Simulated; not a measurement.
Cost and result up the ladder for Ag(CO)(SH) (CHAgOS) (5 atoms). Total charge 0; singlet. Geometry: B3LYP-D4/def2-TZVP.

```xyz
5

Ag   -0.236   -0.071   -0.082
C     1.156   -0.880   -1.328
O     1.935   -1.320   -2.007
S    -1.863    0.823    1.302
H    -0.991    1.448    2.114
```

The program on 4 threads of Arm Neoverse V2 on a shared host. Times are rough, and most runs start from the orbitals of an earlier one. r2SCAN0-D4/def2-TZVP serves as the yardstick here, not as an exact answer. Differences are given only for rows in sets of like size (and for xTB, whose basis is part of the method), since another set adds its own error. Binding counts from free atoms at the same level (Ag doublet, C triplet, O triplet, S triplet, H doublet; other spins of the atoms weren't run), without zero-point energy or a counterpoise term.

In the def2 sets Ag takes a core potential; there is no spin–orbit coupling. LC-ωPBE has ω = 0.4 bohr⁻¹. B3LYP takes the VWN-RPA correlation. HSE06 is defined as in plane-wave codes, on full-range PBE exchange. Correlated methods freeze 7 core orbitals; core or outer-core shells of Ag are correlated, in sets that lack core-valence functions.

Correlated methods converge slowly with the basis.

```json
{"level": "PBE-D4/def2-SVP", "functions": "82", "wall time": "0.55 s", "binding energy per atom (eV)": "3.89", "difference from r2SCAN0-D4/def2-TZVP (eV)": "–", "remarks": "–"}
{"level": "PBE-D4/def2-TZVP", "functions": "145", "wall time": "0.75 s", "binding energy per atom (eV)": "3.87", "difference from r2SCAN0-D4/def2-TZVP (eV)": "0.30", "remarks": "–"}
{"level": "PBE0-D4/def2-SVP", "functions": "82", "wall time": "0.8 s", "binding energy per atom (eV)": "3.68", "difference from r2SCAN0-D4/def2-TZVP (eV)": "–", "remarks": "–"}
{"level": "BLYP-D4/def2-TZVP", "functions": "145", "wall time": "0.85 s", "binding energy per atom (eV)": "3.73", "difference from r2SCAN0-D4/def2-TZVP (eV)": "0.17", "remarks": "–"}
{"level": "HSE06-D4/def2-TZVP", "functions": "145", "wall time": "1.4 s", "binding energy per atom (eV)": "3.67", "difference from r2SCAN0-D4/def2-TZVP (eV)": "0.11", "remarks": "–"}
{"level": "MP2/def2-TZVP", "functions": "145", "wall time": "1.5 s", "binding energy per atom (eV)": "3.75", "difference from r2SCAN0-D4/def2-TZVP (eV)": "0.19", "remarks": "test for broken spin undecided"}
{"level": "B3LYP-D4/def2-TZVP", "functions": "145", "wall time": "1.9 s", "binding energy per atom (eV)": "3.64", "difference from r2SCAN0-D4/def2-TZVP (eV)": "0.08", "remarks": "–"}
{"level": "LC-ωPBE/def2-TZVP", "functions": "145", "wall time": "2 s", "binding energy per atom (eV)": "3.66", "difference from r2SCAN0-D4/def2-TZVP (eV)": "0.09", "remarks": "–"}
{"level": "r2SCAN-D4/def2-TZVP", "functions": "145", "wall time": "2.2 s", "binding energy per atom (eV)": "3.74", "difference from r2SCAN0-D4/def2-TZVP (eV)": "0.18", "remarks": "–"}
{"level": "PBE0-D4/def2-TZVP (with forces)", "functions": "145", "wall time": "2.3 s", "binding energy per atom (eV)": "3.67", "difference from r2SCAN0-D4/def2-TZVP (eV)": "0.10", "remarks": "–"}
{"level": "r2SCAN0-D4/def2-TZVP", "functions": "145", "wall time": "2.9 s", "binding energy per atom (eV)": "3.56", "difference from r2SCAN0-D4/def2-TZVP (eV)": "0.00", "remarks": "–"}
{"level": "B97M-V/def2-TZVP", "functions": "145", "wall time": "3.5 s", "binding energy per atom (eV)": "3.70", "difference from r2SCAN0-D4/def2-TZVP (eV)": "0.14", "remarks": "–"}
{"level": "CCSD(T)/def2-TZVPP", "functions": "174", "wall time": "56 s", "binding energy per atom (eV)": "3.58", "difference from r2SCAN0-D4/def2-TZVP (eV)": "0.02", "remarks": "–"}
```
